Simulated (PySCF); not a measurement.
Job file and geometry (Å, from PBE0-D3(BJ)/def2-SVP) of an NMR shielding run on `InChI=1S/C2H7BBrN/c1-5(2)3-4/h3H,1-2H3`, PySCF 2.14.0, density-fitted response routines, GIAO PBE0/pcSseg-1 NMR shielding, non-relativistic, gas phase; density fitting, a coarse starting grid and PySCF grid level 2 are the driver's defaults:

```
$ OMP_NUM_THREADS=1 python probes_run.py task.json out

{"job": {"kind": "nmr", "xc": "PBE0", "basis": "pcSseg-1"}, "charge": 0, "multiplicity": 1}
C      0.152040     0.677763    -1.113695
N      0.169442    -0.184765     0.047963
C     -0.939675     0.032419     0.947121
B      1.188901    -1.114167     0.219302
Br     1.262634    -2.299595     1.744220
H     -0.771434     0.528990    -1.700493
H      1.013205     0.462389    -1.757976
H      0.191347     1.740672    -0.817250
H     -0.873783    -0.646014     1.805963
H     -1.899762    -0.142082     0.431065
H     -0.943018     1.072447     1.317100
H      2.072446    -1.212469    -0.592069
```

**Question.** Write the output of this run.

**Answer.** 
```
coarse grid: 45296 points
cycle   1  E = -2733.4419096679  dE = -8.364e-01  |g| = 7.055e-01  |ddm| = 2.946e+00
cycle   2  E = -2733.4505821749  dE = -8.673e-03  |g| = 3.667e-01  |ddm| = 3.968e-01
cycle   3  E = -2733.4591649571  dE = -8.583e-03  |g| = 1.443e-01  |ddm| = 2.707e-01
cycle   4  E = -2733.4630660791  dE = -3.901e-03  |g| = 4.510e-02  |ddm| = 1.328e-01
cycle   5  E = -2733.4634724052  dE = -4.063e-04  |g| = 7.126e-03  |ddm| = 2.834e-02
cycle   6  E = -2733.4634833302  dE = -1.092e-05  |g| = 8.597e-04  |ddm| = 7.246e-03
cycle   7  E = -2733.4634835286  dE = -1.984e-07  |g| = 3.403e-04  |ddm| = 1.167e-03
final grid: 95296 points
cycle   8  E = -2733.4634748899  dE = -3.921e-08  |g| = 3.845e-04  |ddm| = 1.234e-03
cycle   9  E = -2733.4634748674  dE =  2.245e-08  |g| = 4.711e-04  |ddm| = 7.719e-04
cycle  10  E = -2733.4634749325  dE = -6.510e-08  |g| = 5.320e-05  |ddm| = 4.304e-04
cycle  11  E = -2733.4634749330  dE = -4.247e-10  |g| = 8.971e-06  |ddm| = 3.842e-05
converged SCF energy = -2733.4634749330

GIAO shielding tensors (ppm)
atom      isotropic    diamagn.    paramagn.     s11        s22        s33       span
  0 C      139.440     245.420    -105.981    114.340    120.418    183.560     69.220
  1 N      131.372     322.965    -191.593      0.353    178.043    215.721    215.368
  2 C      145.534     246.098    -100.564    124.391    131.827    180.385     55.994
  3 B       63.713     194.399    -130.686     35.771     64.328     91.041     55.270
  4 Br    2439.311    3125.381    -686.070   1974.320   2661.347   2682.266    707.946
  5 H       28.545      29.116      -0.571     24.752     26.047     34.836     10.084
  6 H       27.879      29.438      -1.559     23.686     27.051     32.899      9.213
  7 H       28.537      29.130      -0.593     24.743     26.028     34.840     10.097
  8 H       27.085      29.502      -2.417     20.505     29.472     31.279     10.774
  9 H       28.931      29.237      -0.306     25.253     26.246     35.294     10.041
 10 H       28.930      29.256      -0.325     25.243     26.251     35.298     10.055
 11 H       25.942      29.369      -3.427     22.128     25.531     30.167      8.039
```

Relativistic effects, spin–orbit coupling among them, are left out; they matter for Br and for the light atoms bonded to it.

Size and cost of the density-fitted run: 144 basis functions, 21 s wall time on 1 thread of an Arm Neoverse V1, shared host; peak memory 0.83 GiB.
